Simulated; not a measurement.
Reaction (redistribution): `CBP` + `[F][AlH][SeH]` → `C[BH][AlH][F]` + `P[SeH]`

Program: an electronic-structure code. Geometries: PBE0-D4/def2-TZVP. ΔE: electronic, gas phase. CCSD(T)/CBS is the MP2 limit (def2-TZVPP, def2-QZVPP) plus CCSD(T) − MP2 in def2-TZVPP, frozen cores. DFT in def2-TZVPP. HSE06 is defined as in plane-wave codes. For Se outer-core shells are correlated without core-valence functions, which leaves a few kJ/mol of doubt a bond. Scalar relativity is left out up to krypton. Each species was taken in one conformer, which may not be the lowest.

Problem. Is it downhill or uphill in electronic energy at CCSD(T)/CBS, and by how much? (An estimate is asked.)

Solution. The program gave: Uphill: ΔE = +41.3 kcal/mol.

Problem. What do these levels give: PBE-D4, HSE06-D4, PBE0, CAM-B3LYP, MP2/def2-TZVPP, HF/CBS(def2)? (Best estimate.)

Solution. The calculation gave: PBE-D4 39.6, HSE06-D4 40.4, PBE0 40.3, CAM-B3LYP 40.2, MP2/def2-TZVPP 43.2, HF/CBS(def2) 40.1 kcal/mol.

Largest T1 diagnostic among the species: 0.015.

At CCSD(T), def2-SVP lies +1.3 kcal/mol from the extrapolated value and def2-TZVPP +0.1 kcal/mol. From BLYP to BHLYP (50 % exact exchange), in def2-TZVPP and without D4, ΔE moves by +2.2 kcal/mol.

Wall times of runs on species here (5 to 9 atoms): CCSD(T)/def2-SVP single point (4 runs), 1.2 to 1.9 s each; PBE0-D4/def2-TZVP vibrational analysis (4 runs), 35 to 88 s each. They ran on 2 threads of various AMD EPYC, Arm Neoverse and Intel Xeon processors. The hosts were shared, and the program was a development build.
